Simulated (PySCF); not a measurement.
Ligand exchange on a metal centre used in film growth or etching (Hf F-OCH3). All species are isolated molecules in the gas phase. One relaxed conformer stands for each flexible species; it need not be the lowest.

The charge on the central atom (Mulliken) from two functionals at the same geometries (r2SCAN-D4/def2-SVP), both in PySCF: PBE-D3(BJ)/def2-TZVP and B3LYP-D3(BJ)/def2-TZVP. B3LYP has the VWN-RPA correlation part, as in Gaussian. 

| species | PBE-D3(BJ)/def2-TZVP (e) | B3LYP-D3(BJ)/def2-TZVP (e) |
|---|---|---|
| 0 of 4 F replaced by OCH3 ([Hf(F)4]) | 1.53 | 1.72 |
| 1 of 4 F replaced by OCH3 | 1.47 | 1.67 |
| 2 of 4 F replaced by OCH3 | 1.41 | 1.61 |
| 3 of 4 F replaced by OCH3 | 1.33 | 1.55 |

Over these rows, drawn at random from the members with no instability flagged (it was tested for open shells, ions and some series alone), PBE minus B3LYP-D3(BJ): mean -0.20 e, from -0.22 e to -0.19 e.
